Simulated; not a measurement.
Values are calculated unless marked as measured or tabulated.
All-electron atom: Ti4+ in [He] 2s2 2p5 3s2 3p6 4s1 (not the ground configuration). Code: a radial shooting solver on a logarithmic mesh with Libxc functionals. Model: non-relativistic Kohn-Sham, r2SCAN, spin-polarised, spherical densities, point nucleus; open shells are filled with parallel spins first; meta-GGA in the generalised Kohn-Sham scheme.

Local quantities along the radius. ELF = 1/(1 + alpha^2) is the electron localisation function; alpha = (tau - tau_W)/tau_unif compares the Pauli kinetic energy density with that of the uniform gas (summed over spins).

r (bohr)	ELF	alpha
0.002958	1.000	0.01245
0.003821	1.000	0.01310
0.004936	1.000	0.01399
0.006377	1.000	0.01524
0.008237	1.000	0.01703
0.01064	1.000	0.01966
0.01374	0.999	0.02369
0.01775	0.999	0.03018
0.02293	0.998	0.04129
0.02963	0.996	0.06191
0.03827	0.989	0.1041
0.04943	0.961	0.2002
0.06386	0.839	0.4377
0.08249	0.506	0.9885
0.1066	0.260	1.685
0.1365	0.312	1.484
0.1764	0.605	0.8082
0.2278	0.807	0.4897
0.2943	0.817	0.4729
0.3802	0.478	1.045
0.4911	0.102	2.972
0.6344	0.386	1.262
0.8195	0.847	0.4251
1.059	0.860	0.4028
1.367	0.542	0.9194
1.766	0.152	2.358
2.282	0.644	0.7437
2.947	0.975	0.1587
3.807	0.998	0.04038
4.918	1.000	0.01609
6.353	1.000	0.01055

On this mesh the ELF has minima near r = 0.12, 0.49, 1.8 bohr, which separate the shells, and maxima near 0.26 (0.83), 0.93 (0.88).

The run behind this took 0.1 s of wall time on one thread of Arm Neoverse V2. The host was shared, so the time is rough.
